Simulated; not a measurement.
Compare A (`B[CH2][GeH2][CH3]`) with its isomer B (`B[CH](C)[GeH3]`).

Computed with an electronic-structure code on PBE0-D4/def2-TZVP structures; ΔE is electronic, products minus reactants. CCSD(T)/CBS adds triple-zeta CCSD(T) − MP2 to the extrapolated MP2 energy (def2 sets, frozen cores). Functionals use def2-TZVPP. B3LYP here is the variant with VWN-RPA as its local correlation; programs differ in this. For Ge outer-core shells are correlated without core-valence functions, which leaves a few kJ/mol of doubt a bond. Scalar relativity is left out up to krypton. Each species was taken in one conformer, which may not be the lowest.

(1) Which is lower in electronic energy at CCSD(T)/CBS, and by how much? (An estimate is asked.)

(2) Give E(B) − E(A) in kcal/mol with CCSD/def2-TZVPP, B3LYP, B2PLYP, HF/def2-TZVPP, B3LYP-D4, PBE0-D4, MP2/def2-TZVPP. (Best estimate.)

Largest T1 diagnostic: 0.011.

Answers

(1) Computed: A, by 10.1 kcal/mol.

(2) The calculation gave: CCSD/def2-TZVPP 10.6, B3LYP 10.4, B2PLYP 10.6, HF/def2-TZVPP 10.9, B3LYP-D4 9.8, PBE0-D4 9.6, MP2/def2-TZVPP 10.9. None reverses the order clearly.

Wall times of runs on species here (13 atoms): PBE0-D4/def2-TZVPP single point (2 runs), 2.9 to 3.6 s each; CCSD(T)/def2-TZVPP single point (2 runs), 3.1 to 4.3 min each. They ran on 4 threads of Arm Neoverse V1 or Arm Neoverse V2. The hosts were shared, so the times are rough. The program was a development build.
